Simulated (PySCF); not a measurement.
**Radial density of At⁺ (astatine, charge +1)**

B3LYP, [Xe] 4f14 5d10 6s2 6p4, high-spin 3P determinant. All numbers are calculated (PySCF 2.14, scalar relativity through the core potential, in def2-TZVP with the def2 core potential (60 electrons) (6s5p3d2f, 50 functions)). This is the valence pseudo-density: the core potential removes the inner electrons and smooths the orbitals near the nucleus.

```
r (bohr)  4πr²ρ (e/bohr)  4πr²(ρα − ρβ)
 0.00447       1.043e-05         0.0000
 0.00751       2.715e-05         0.0000
  0.0126       6.247e-05         0.0000
  0.0213       0.0001178         0.0000
  0.0357       0.0001957         0.0000
  0.0601       0.0003217         0.0000
   0.101        0.001087         0.0000
   0.170        0.009635         0.0002
   0.286          0.1878         0.0030
   0.481           5.207         0.0827
   0.809           24.15         0.1600
    1.36           10.53         0.2933
    2.29           3.465         1.0853
    3.85          0.4791         0.2044
    6.48        0.007180         0.0023
```

Energies and moments cover only the electrons outside the core potential. Spin-orbit coupling is strong in this species (close to jj coupling), so the high-spin LS determinant is a model state, not a physical level.

Cost: the PySCF run behind this took 1.1 s (wall time) on one thread of Arm Neoverse V1. The host was shared with other jobs. Work shared with other runs, such as the integrals, isn't counted.
